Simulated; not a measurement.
Geometry optimisation, RKS r2SCANh/def2-SVP.

Input:

```yaml
crystal:
  periodic: [false, false, false]
  atoms:
    - { symbol: "N", position_ang: [-0.3331, 1.7659, -0.4884] }
    - { symbol: Si, position_ang: [1.003, 0.6804, -0.4549] }
    - { symbol: Al, position_ang: [0.3352, -1.3111, 0.6185] }
    - { symbol: Se, position_ang: [-1.3804, -2.6002, -0.2423] }
    - { symbol: H, position_ang: [-0.10419, 2.64786, 0.00759] }
    - { symbol: H, position_ang: [-0.54086, 2.07422, -1.48163] }
    - { symbol: H, position_ang: [2.1472, 1.3073, 0.2812] }
    - { symbol: H, position_ang: [1.4703, 0.3919, -1.8341] }
    - { symbol: H, position_ang: [1.1291, -1.764, 2.0001] }
    - { symbol: H, position_ang: [-2.4468, -1.8006, 0.6314] }
basis:
  gaussian: { orbitals: def2-SVP }
hamiltonian:
  xc: r2scanh
relax:
  f_tol: 0.015
  max_steps: 40
```

Launched with:

```bash
$ dft run input.yaml --threads 2 --pin off --max-ram 3072MiB --backend cpu --events-out ev --progress --plain --runs-dir out
```

Q: Where does it end, and by what steps?

A: The run ended unconverged. After 39 steps the energy has fallen by 0.822 eV; Se4 moved furthest, 1.56 Å.

| step | energy less start (eV) | largest force component (eV/Å) | accepted |
| --- | --- | --- | --- |
| 0 | 0.0000 | 2.245 | yes |
| 2 | -0.3569 | 0.488 | yes |
| 4 | -0.4657 | 0.734 | yes |
| 6 | -0.6370 | 0.797 | yes |
| 8 | -0.7421 | 0.370 | yes |
| 10 | -0.7971 | 0.150 | yes |
| 12 | -0.8036 | 0.056 | yes |
| 14 | -0.8068 | 0.061 | yes |
| 16 | -0.8089 | 0.066 | yes |
| 18 | -0.8114 | 0.086 | yes |
| 20 | -0.8134 | 0.097 | yes |
| 22 | -0.8118 | 0.165 | no |
| 24 | -0.8153 | 0.046 | yes |
| 26 | -0.8159 | 0.022 | yes |
| 28 | -0.8164 | 0.034 | yes |
| 30 | -0.8170 | 0.044 | yes |
| 32 | -0.8175 | 0.099 | yes |
| 34 | -0.8184 | 0.051 | yes |
| 36 | -0.8201 | 0.068 | yes |
| 38 | -0.8213 | 0.053 | yes |
| 39 | -0.8216 | 0.098 | yes |

```xyz
10
Properties=species:S:1:pos:R:3
N -0.175 1.883 -0.727
Si 1.175 0.855 -0.321
Al 0.243 -1.236 0.552
Se -2.079 -1.376 0.434
H 0.015 2.850 -0.972
H -0.906 1.512 -1.324
H 1.976 1.572 0.724
H 2.159 0.573 -1.430
H 1.006 -2.483 1.167
H -2.134 -2.759 0.933
```

Run time: 61 s on 2 threads of AMD EPYC 9R45 96-Core Processor (Zen 5), on a shared host, peak memory 0.31 GiB.
